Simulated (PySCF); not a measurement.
SiGe2H8O3

The system: SiGe2H8O3, a small molecule; neutral, singlet. The structure, one conformer, was relaxed in the gas phase by PBE0-D3(BJ)/def2-SVP. No frequency run checks that it is a minimum.

SMILES: [OH][Ge]([OH])([SiH3])[O][GeH3]

Coordinates in Å:
```
Ge1    -0.537   -0.650    0.420
Si2    -1.939    0.353   -1.214
O3      0.750    0.441    0.971
Ge4     2.192    1.037    0.108
O5     -1.330   -1.106    1.938
O6      0.166   -2.110   -0.295
H7     -3.055   -0.566   -1.581
H8     -2.483    1.624   -0.652
H9     -1.109    0.657   -2.417
H10     1.762    2.181   -0.834
H11     3.147    1.550    1.195
H12     2.822   -0.113   -0.698
H13    -0.940   -0.610    2.668
H14     0.507   -2.710    0.380
```

Shieldings: GIAO PBE0/pcSseg-1. Shifts are against computed references at the same level: H TMS (σ 31.27 ppm), Si TMS (σ 352.0 ppm). Core levels by delta-SCF with SCAN, pcX-2 on the ionised atom and pcseg-1 elsewhere, spin-free X2C (2p3/2 is the spin-free 2p value less a third of a first-order spin-orbit splitting); from the vacuum level, for chosen atoms.

Question: Give the NMR and core-level values of the distinct atoms.

Answer: 
```json
{"atoms": "Ge1", "bonded to": "3 O + 1 Si", "σ (ppm)": "1281.6", "δ (ppm)": "-", "core level (eV)": "-"}
{"atoms": "Si2", "bonded to": "1 Ge + 3 H", "σ (ppm)": "460.0", "δ (ppm)": "-108.0", "core level (eV)": "2p3/2 106.95"}
{"atoms": "O3", "bonded to": "2 Ge", "σ (ppm)": "271.6", "δ (ppm)": "-", "core level (eV)": "1s 536.88"}
{"atoms": "Ge4", "bonded to": "1 O + 3 H", "σ (ppm)": "1416.8", "δ (ppm)": "-", "core level (eV)": "-"}
{"atoms": "O5", "bonded to": "1 Ge + 1 H", "σ (ppm)": "264.5", "δ (ppm)": "-", "core level (eV)": "1s 537.88"}
{"atoms": "O6", "bonded to": "1 Ge + 1 H", "σ (ppm)": "259.2", "δ (ppm)": "-", "core level (eV)": "1s 537.85"}
{"atoms": "H7 H8 H9", "bonded to": "1 Si", "σ (ppm)": "27.62", "δ (ppm)": "3.65", "core level (eV)": "-"}
{"atoms": "H10 H11 H12", "bonded to": "1 Ge", "σ (ppm)": "26.10", "δ (ppm)": "5.17", "core level (eV)": "-"}
{"atoms": "H13", "bonded to": "1 O", "σ (ppm)": "30.01", "δ (ppm)": "1.26", "core level (eV)": "-"}
{"atoms": "H14", "bonded to": "1 O", "σ (ppm)": "29.95", "δ (ppm)": "1.32", "core level (eV)": "-"}
```

Values are those of this one static structure, with the three H of a rotating XH3 group averaged; atoms that internal rotation interchanges would show their mean in an NMR spectrum.

Question: Which of O3, O5, O6 holds its core electrons tightest, and by how much against the loosest?

Answer: O5 (bonded to 1 Ge + 1 H), by 1.00 eV over O3 (bonded to 2 Ge).

Question: By CAM-B3LYP/def2-SVPD (TDDFT singlets, Tamm-Dancoff triplets, ionisation by delta-SCF), where does absorption start, and what does vertical ionisation take?

Answer: The lowest singlet lies at 6.79 eV (f 0.077), the strongest of the first 6 at 7.13 eV (f 0.114), the lowest triplet at 6.23 eV; vertical ionisation takes 10.14 eV.

Shieldings and excitations lack spin-orbit coupling, which matters at and next to atoms heavier than Zn.

Cost: 3 timed runs behind this (inputs of 14 atoms) took 36 s to 6.4 min of wall time each, on one thread of Intel Xeon Platinum 8488C. Of these: PBE0/pcSseg-1 NMR shielding, 36 s; TDDFT CAM-B3LYP/def2-SVPD, 6.4 min. This isn't a like-for-like benchmark. The hosts were shared with other jobs.
